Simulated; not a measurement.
Reaction (formal exchange of groups at the Si–C bond): `FC(I)[SiH2]Cl` + `CC#N` → `N#C[SiH2]Cl` + `CC(F)I`

Isolated molecules relaxed with PBE0-D4/def2-TZVP; ΔE leaves out vibrations. CCSD(T)/CBS is the MP2 limit (def2-TZVPP, def2-QZVPP) plus CCSD(T) − MP2 in def2-TZVPP, frozen cores. This one scheme is used for every species. Elements past krypton have def2 core potentials. For I outer-core shells are correlated without core-valence functions, which leaves a few kJ/mol of doubt a bond. One conformer a species, not always the lowest.

```csv
species,CCSD(T)/CBS(def2) energy (Eh)
`FC(I)[SiH2]Cl`,-1185.97963
`CC#N`,-132.59492
`N#C[SiH2]Cl`,-842.84721
`CC(F)I`,-475.73937
```

Work out ΔE.

ΔE = (-842.84721) + (-475.73937) − (-1185.97963) − (-132.59492) = -0.01203 Eh = -31.6 kJ/mol.

Largest T1 diagnostic among the species: 0.012.

At CCSD(T), def2-SVP lies −7.0 kJ/mol from the extrapolated value and def2-TZVPP −2.5 kJ/mol. In def2-TZVPP, CCSD(T) changes the Hartree–Fock value by +4.0 kJ/mol (the triples alone add +0.3 kJ/mol) and MP2 changes it by +3.2 kJ/mol.

Wall times of runs on species here (6 to 8 atoms): PBE0-D4/def2-TZVPP single point (4 runs), 0.55 to 3.9 s each; CCSD(T)/def2-TZVPP single point (4 runs), 3.1 s to 4.2 min each. They ran on 2 to 4 threads of Intel Xeon Platinum 8488C (where recorded). Some hosts were shared, and the program was a development build.
